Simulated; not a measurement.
All-electron atom: Zr9+ in [Ar] 3d10 4s2 4p1. Calculated with a radial shooting solver on a logarithmic mesh with Libxc functionals: scalar-relativistic Kohn-Sham, r2SCAN, spin-polarised, spherical densities, finite nucleus; open shells are filled with parallel spins first (spin-orbit coupling, left out, can overturn this in heavy ions); meta-GGA in the generalised Kohn-Sham scheme; Fermi nuclear charge, rms radius 4.2694 fm.

Normalised radial functions P(r) = r R(r), r in bohr:

r,3d up,4s up
0.001257,0.0000,0.0415
0.001624,0.0000,0.0522
0.002081,0.0000,0.0649
0.002688,0.0000,0.0808
0.003472,0.0001,0.0999
0.004449,0.0001,0.1214
0.005747,0.0003,0.1465
0.007423,0.0006,0.1736
0.009513,0.0011,0.2000
0.01229,0.0023,0.2238
0.01587,0.0047,0.2387
0.0205,0.0094,0.2367
0.02628,0.0182,0.2092
0.03394,0.0354,0.1446
0.04384,0.0671,0.0372
0.05618,0.1209,-0.1028
0.07258,0.2136,-0.2598
0.09375,0.3595,-0.3784
0.1201,0.5623,-0.3901
0.1552,0.8311,-0.2380
0.2005,1.1272,0.0758
0.2569,1.3757,0.4247
0.3318,1.5056,0.6238
0.4286,1.4335,0.4690
0.5493,1.1731,-0.0274
0.7096,0.7928,-0.6666
0.9166,0.4270,-1.0871
1.175,0.1810,-1.0648
1.517,0.0526,-0.6913
1.96,0.0096,-0.2862
2.511,0.0010,-0.0728
3.244,0.0000,-0.0093

3d up: eigenvalue -328.91 eV, 0 radial nodes, <r> = 0.447 bohr, 90 % of the charge inside 0.715 bohr. 4s up: eigenvalue -188.91 eV, 3 radial nodes at r = 0.0471, 0.190, 0.543 bohr, <r> = 1.10 bohr, 90 % of the charge inside 1.56 bohr.

The run behind this needed 0.22 s (wall time) on one thread (processor not recorded).
